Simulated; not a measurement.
Values are calculated unless marked as measured or tabulated.
All-electron atom: the actinium ion Ac4+ in [Xe] 4f14 5d10 6s1 6p6 (not the ground configuration).

Level of theory: Dirac Kohn-Sham, BLYP, spin-unpolarised, spherical densities, finite nucleus; Fermi nuclear charge, rms radius 5.6697 fm (a radial shooting solver on a logarithmic mesh with Libxc functionals).

Energy parts (eV):
| part | energy |
|---|---|
| total | -701262.69 |
| kinetic | 843550.16 |
| electron-nucleus | -1792949.26 |
| Hartree | 260393.70 |
| exchange-correlation | -12257.29 |

Orbitals (lengths in bohr, moments of r in powers of bohr; <r^-3> diverges for s and p1/2):
orbital,occ.,eigenvalue (eV),<1/r>,<r^-3>,<r^4>
1s1/2,2,-106803.3,115.6,-,2.337e-07
2s1/2,2,-19728.07,29.03,-,0.00003223
2p1/2,2,-19020.12,29.00,-,0.00001858
2p3/2,4,-15769.81,21.93,31340,0.00003334
3s1/2,2,-4946.150,10.60,-,0.001150
3p1/2,2,-4621.025,10.51,-,0.0009798
3p3/2,4,-3878.906,8.649,7661,0.001502
3d3/2,4,-3351.586,8.552,1358,0.0009599
3d5/2,6,-3198.443,8.164,1065,0.001087
4s1/2,2,-1256.024,4.535,-,0.02383
4p1/2,2,-1110.426,4.427,-,0.02448
4p3/2,4,-920.2839,3.785,1980,0.03631
4d3/2,4,-684.9052,3.600,326.4,0.03908
4d5/2,6,-649.6484,3.464,249.3,0.04368
4f5/2,6,-341.1745,3.181,59.85,0.05052
4f7/2,8,-332.2936,3.129,56.24,0.05339
5s1/2,2,-297.8608,1.983,-,0.4588
5p1/2,2,-242.9002,1.871,-,0.5639
5p3/2,4,-200.0892,1.636,443.9,0.8452
5d3/2,4,-119.5762,1.408,58.76,1.536
5d5/2,6,-113.3389,1.359,44.31,1.735
6s1/2,1,-74.6556,0.8471,-,10.45
6p1/2,2,-58.6451,0.7577,-,16.03
6p3/2,4,-50.9735,0.6717,79.02,24.09

The highest occupied level is 6p3/2 at -50.973 eV. The electron density at the nucleus is 4.847e+06 e/bohr^3. Summed over all electrons, <r^2> = 47.40 bohr^2, which gives a Langevin (diamagnetic) susceptibility term of -37.5 x 10^-6 cm^3/mol. The density falls to 0.001 e/bohr^3 at r = 3.58 bohr.

Timing: the calculation behind this needed 0.19 s of wall time on one thread (processor not recorded).
